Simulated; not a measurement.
A set of 12 reactions (hydrogenolysis), with CCSD(T)/CBS values in kJ/mol:

```csv
reaction,ΔE
`CB(Cl)O[SiH3]` + H₂ → `CBCl` + `O[SiH3]`,123.5
`C[SiH]([SiH3])CF` + H₂ → `C[SiH2]CF` + SiH₄,-20.1
`COC(C)=O` + H₂ → `CC=O` + CH₃OH,26.2
`C[SiH](F)B[SiH3]` + H₂ → `F[SiH2]B[SiH3]` + CH₄,-19.6
`CB(O)CN` + H₂ → `CBCN` + H₂O,118.0
`C[CH2][Mg][Cl]` + H₂ → `C[CH2][MgH]` + HCl,194.5
`O/C=N/[SiH2]Cl` + H₂ → `C=N[SiH2]Cl` + H₂O,-11.9
`NB1OCO1` + H₂ → `B1OCO1` + NH₃,72.2
`NCNCO` + H₂ → `CNCN` + H₂O,-77.6
`C[CH2][AlH][SH]` + H₂ → `C[CH2][AlH2]` + H₂S,110.8
`OC(O)(F)N[SiH3]` + H₂ → `OC(O)N[SiH3]` + H–F,-33.4
`[OH][Al]([OH])[SH]` + H₂ → `[OH][AlH][SH]` + H₂O,112.0
```

Program: an electronic-structure code. Geometries: PBE0-D4/def2-TZVP. ΔE: electronic, gas phase. CCSD(T)/CBS is the MP2 limit (def2-TZVPP, def2-QZVPP) plus CCSD(T) − MP2 in def2-TZVPP, frozen cores. This one scheme is used for every species. Functionals use def2-TZVPP. B3LYP here is the variant with VWN-RPA as its local correlation; programs differ in this. For Mg outer-core shells are correlated without core-valence functions, which leaves a few kJ/mol of doubt a bond. Each species was taken in one conformer, which may not be the lowest.

Problem. Give the mean, mean absolute and largest difference (level minus CCSD(T)/CBS, kJ/mol) for: PBE0-D4, B3LYP-D4, B2PLYP, PBE, r2SCAN, MP2/def2-TZVPP, SCS-MP2/def2-TZVPP, CCSD/def2-TZVPP, CCSD(T)/def2-TZVPP, HF/def2-QZVPP, SCS-MP2/def2-QZVPP, HF/CBS(def2), MP2/CBS(def2), CCSD/CBS(def2). (An estimate is asked.)

Solution. The calculation gave: 
| level | mean | mean absolute | largest |
| --- | --- | --- | --- |
| PBE0-D4 | 2.4 | 5.6 | 15.4 |
| B3LYP-D4 | 3.0 | 5.2 | 12.8 |
| B2PLYP | -0.6 | 4.5 | -9.5 |
| PBE | 0.7 | 6.9 | 19.0 |
| r2SCAN | 8.2 | 8.2 | 22.5 |
| MP2/def2-TZVPP | 4.2 | 4.6 | 8.3 |
| SCS-MP2/def2-TZVPP | -0.4 | 3.3 | -10.2 |
| CCSD/def2-TZVPP | -3.8 | 4.2 | -10.6 |
| CCSD(T)/def2-TZVPP | 0.0 | 3.3 | -9.4 |
| HF/def2-QZVPP | -12.2 | 13.3 | -34.9 |
| SCS-MP2/def2-QZVPP | -0.6 | 2.2 | -8.6 |
| HF/CBS(def2) | -12.2 | 13.4 | -35.0 |
| MP2/CBS(def2) | 4.2 | 5.0 | 11.5 |
| CCSD/CBS(def2) | -3.8 | 3.8 | -6.2 |

The largest T1 diagnostic in the set is 0.015, for `B1OCO1` (customary mark 0.02).

CCSD(T)/CBS is a level of theory with its own doubt, and the functionals carry their triple-zeta basis error, so these figures describe this set and don't rank the functionals.

Wall times of runs on species here (2 to 14 atoms): PBE0-D4/def2-TZVPP single point (34 runs), 0.05 to 8.5 s each on 2 to 4 threads; CCSD(T)/def2-QZVPP single point (11 runs), 0.15 to 87 s each on 2 threads, plus one NVIDIA H100 GPU for 2 of the runs; MP2/def2-QZVPP single point (22 runs), 4.3 to 55 s each on 2 to 4 threads; PBE0-D4/def2-TZVP vibrational analysis (27 runs), 0.15 s to 6.4 min each on 2 to 4 threads. They ran on various AMD EPYC, Arm Neoverse and Intel Xeon processors (where recorded). Some hosts and some GPUs were shared with other jobs. The program was a development build.
